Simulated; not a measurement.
Question: The table gives one normalised radial function P(r) = r R(r) of Rn3+ in [Xe] 4f14 5d9 6s2 6p4 (r in bohr). Calculated with a radial shooting solver on a logarithmic mesh with Libxc functionals: scalar-relativistic Kohn-Sham, PBE, spin-polarised, spherical densities, point nucleus; open shells are filled with parallel spins first (spin-orbit coupling, left out, can overturn this in heavy ions).

r	P
0.001227	0.0053
0.001905	0.0108
0.002981	0.0221
0.004666	0.0445
0.007245	0.0860
0.01134	0.1583
0.01775	0.2614
0.02756	0.3509
0.04313	0.3023
0.06751	-0.0362
0.1048	-0.4621
0.1641	-0.2452
0.2568	0.6102
0.3987	0.3542
0.6241	-1.0014
0.9768	-1.1268
1.517	-0.3552
2.374	-0.0301
3.715	-0.0004
5.769	0.0000

Which n and l does it have? It may be an empty orbital.

Answer: n = 5, l = 1: the number of nodes gives n - l - 1 = 3, the rise at small r (about r^(l+1), flatter next to the nucleus through relativity) gives l, and the extent must fit the shell. The curve is that of 5p down; the table hardly tells the two spins apart. 5p down: eigenvalue -164.76 eV, 3 radial nodes at r = 0.0652, 0.187, 0.450 bohr, <r> = 0.865 bohr, 90 % of the charge inside 1.24 bohr.

Run time: the run behind this took 0.44 s on one thread (processor not recorded).
